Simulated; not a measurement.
Co(C5H4Br)(CO)2 (C7H4BrCoO2): single points at one geometry.

```yaml
crystal:
  periodic: [false, false, false]
  atoms:
    - {symbol: Co, position_ang: [-0.052877, -0.001307, -0.713916]}
    - {symbol: C, position_ang: [1.137435, 0.036768, 0.968380]}
    - {symbol: Br, position_ang: [3.013255, 0.090661, 1.064964]}
    - {symbol: C, position_ang: [0.283856, 1.189628, 0.992930]}
    - {symbol: C, position_ang: [-1.042598, 0.692989, 0.967227]}
    - {symbol: C, position_ang: [-0.999904, -0.756393, 0.973187]}
    - {symbol: C, position_ang: [0.352860, -1.168140, 0.993873]}
    - {symbol: H, position_ang: [0.609837, 2.227915, 1.011722]}
    - {symbol: H, position_ang: [-1.949758, 1.297477, 0.947432]}
    - {symbol: H, position_ang: [-1.868823, -1.414521, 0.956374]}
    - {symbol: H, position_ang: [0.743461, -2.184011, 1.010712]}
    - {symbol: C, position_ang: [1.196381, -0.021432, -1.904653]}
    - {symbol: O, position_ang: [2.039961, -0.034223, -2.691465]}
    - {symbol: C, position_ang: [-1.310600, 0.016074, -1.893089]}
    - {symbol: O, position_ang: [-2.152478, 0.028515, -2.683681]}
basis:
  gaussian: {orbitals: def2-SVP, initial_orbitals: start.molden}
hamiltonian: {xc: {name: LC-wPBE, parameters: {omega: 0.15/bohr}}}
scf: {omitted_lower_state_checks: [starts]}
output: {orbitals: {seedname: orbitals}}
```

The file start.molden holds the orbitals of an earlier run on this structure, at another level or in another basis.

```sh
$ dft run in.yaml --threads 2 --pin off --events-out ev --progress --plain --max-ram 32768MiB --backend cpu
```

It prints (some lines left out):

```
Functional definition: LC-wPBE
2355 factors; their error is unknown
230 factors; integrals over basis functions are off by at most 3.4e-7 eV
mean field evaluation 1: about -119044.6734 eV, gradient 1.6e1 eV
mean field evaluation 2: about -119045.2621 eV, gradient 6.1e-1 eV
mean field evaluation 4: about -119045.1343 eV, gradient 3.3e-1 eV
mean field evaluation 8: about -119045.1346 eV, gradient 1.7e-5 eV
mean field -119045.13458389 eV, -4374.8280042677 hartree, gradient 1.7e-5 eV, S^2 0.000000; 0 other end points of the search recorded, 0 dependent functions left out
reference -119045.13458397 eV, -4374.8280042704 hartree; 62, 62 occupied and 147, 147 virtual orbitals, 2355 factors
Total energy: -119045.13458397 eV, -4374.8280042704 hartree
Checks for a lower state left out: starts
```

Run time 8 s (2 threads of AMD EPYC 7R13 on a shared host).

The first input with `gaussian: {orbitals: def2-TZVP, initial_orbitals: start.molden}`, `hamiltonian: {xc: {name: B3LYP}, dispersion: d4}`, `output: {forces: true, orbitals: {seedname: orbitals}}` (abridged; 8.5 s, on the card):

```
Functional definition: B3LYP
mean field -119098.85653108 eV, -4376.8022494128 hartree, gradient 1.8e-5 eV, S^2 0.000000
Total energy: -119099.78665805 eV, -4376.8364309485 hartree
Atom 0 force     0.027749     0.006736    -0.137849 eV/Å
Atom 1 force    -0.400100    -0.010200     0.154239 eV/Å
Atom 2 force     0.188723     0.006329     0.028226 eV/Å
Atom 3 force    -0.004129    -0.046396     0.226259 eV/Å
Atom 4 force    -0.119774     0.082708     0.187040 eV/Å
Atom 5 force    -0.104054    -0.083797     0.189928 eV/Å
Atom 6 force    -0.008661     0.037479     0.223038 eV/Å
Atom 7 force    -0.136378    -0.431541    -0.025099 eV/Å
Atom 8 force     0.367743    -0.251320     0.011461 eV/Å
Atom 9 force     0.351849     0.273028     0.007090 eV/Å
Atom 10 force    -0.162792     0.422035    -0.022155 eV/Å
Atom 11 force     1.198012    -0.022052    -1.243992 eV/Å
Atom 12 force    -0.834896     0.013491     0.804269 eV/Å
Atom 13 force    -1.177399     0.015323    -1.213191 eV/Å
Atom 14 force     0.814105    -0.011822     0.810734 eV/Å
Dipole moment:    -0.274776    -0.008802     0.479092 e Å
Checks for a lower state left out: starts
```

The first input with `gaussian: {orbitals: def2-TZVP, initial_orbitals: start.molden}`, `hamiltonian: {xc: pbe, dispersion: d4}`, `output: {forces: true, orbitals: {seedname: orbitals}}` (abridged; 4.6 s, on the card):

```
Functional definition: PBE
mean field -119068.72453891 eV, -4375.6949191249 hartree, gradient 1.4e-5 eV, S^2 0.000000
Total energy: -119069.30182095 eV, -4375.7161338486 hartree
Atom 0 force     0.023501     0.009260     0.102378 eV/Å
Atom 1 force     0.022713     0.002049     0.098559 eV/Å
Atom 2 force     0.157640     0.005274     0.037084 eV/Å
Atom 3 force    -0.006028     0.159116     0.036264 eV/Å
Atom 4 force    -0.153398     0.152639     0.096013 eV/Å
Atom 5 force    -0.137832    -0.164632     0.094596 eV/Å
Atom 6 force    -0.004474    -0.160937     0.042502 eV/Å
Atom 7 force    -0.041896    -0.127893    -0.007352 eV/Å
Atom 8 force     0.107033    -0.070333     0.001289 eV/Å
Atom 9 force     0.102947     0.076288     0.000342 eV/Å
Atom 10 force    -0.049872     0.124414    -0.007225 eV/Å
Atom 11 force    -0.228356    -0.000843     0.068732 eV/Å
Atom 12 force     0.361850    -0.004457    -0.327360 eV/Å
Atom 13 force     0.207527    -0.005890     0.079691 eV/Å
Atom 14 force    -0.361355     0.005944    -0.315515 eV/Å
Dipole moment:    -0.248543    -0.008122     0.535497 e Å
Checks for a lower state left out: starts
```

The first input with `hamiltonian: {xc: {name: LC-wPBE, parameters: {omega: 0.3/bohr}}}` (abridged; 10 s):

```
Functional definition: LC-wPBE
mean field -119047.22761296 eV, -4374.9049216674 hartree, gradient 2.6e-5 eV, S^2 0.000000
Total energy: -119047.22761298 eV, -4374.9049216680 hartree
Checks for a lower state left out: starts
```

First input, but with `hamiltonian: {xc: pbe, dispersion: d4}` (abridged; 6.5 s):

```
Functional definition: PBE
mean field -119042.19069610 eV, -4374.7198183866 hartree, gradient 1.9e-5 eV, S^2 0.000000
Total energy: -119042.76798644 eV, -4374.7410334153 hartree
Checks for a lower state left out: starts
```

As the first input, with `gaussian: {orbitals: 6-31G}`, `hamiltonian: {xc: {name: B3LYP}, dispersion: d4}` (abridged; 9 s):

```
Functional definition: B3LYP
mean field evaluation 16: about -119075.0179 eV, gradient 2.2e-5 eV
mean field -119075.01791453 eV, -4375.9261964128 hartree, gradient 2.2e-5 eV, S^2 0.000000
Total energy: -119075.94803878 eV, -4375.9603778487 hartree
Checks for a lower state left out: starts
```

The first input with `gaussian: {orbitals: def2-TZVP, initial_orbitals: start.molden}`, `correlation: {method: mp2}` and without the key `hamiltonian` (abridged; 8 s, on the card):

```
Functional definition: HF
mean field -118939.06913658 eV, -4370.9301709727 hartree, gradient 9.3e-6 eV, S^2 0.000000; unrestricted orbitals would lower it
mean field evaluation 16: about -118939.5074 eV, gradient 2.8e-1 eV
23 core orbitals not correlated: weight in the atoms' cores, before any rotation towards them, 1.000 or more for the frozen orbitals, at most 0.000 for the correlated occupied ones
second order -72.48207491 eV of doubles, -0.00000000 eV of singles
Total energy: -119011.55121149 eV, -4373.5938380954 hartree
Checks for a lower state left out: starts
```

Geometry: r2SCAN-D4/def2-SVP.

The 6-31G sets use Cartesian d functions. B3LYP takes the VWN-RPA correlation. Correlated methods freeze 23 core orbitals; core or outer-core shells of Co, Br are correlated, in sets that lack core-valence functions. The restricted singlet is unstable towards broken spin symmetry in Hartree–Fock (as tested in another run); at LC-ωPBE (ω = 0.15 bohr⁻¹)/def2-SVP, B3LYP-D4/def2-TZVP, PBE-D4/def2-TZVP, LC-ωPBE (ω = 0.30 bohr⁻¹)/def2-SVP and others this wasn't settled. At MP2/def2-TZVP the restricted singlet (for correlated methods, its reference) is unstable: a solution with broken spin symmetry lies lower.
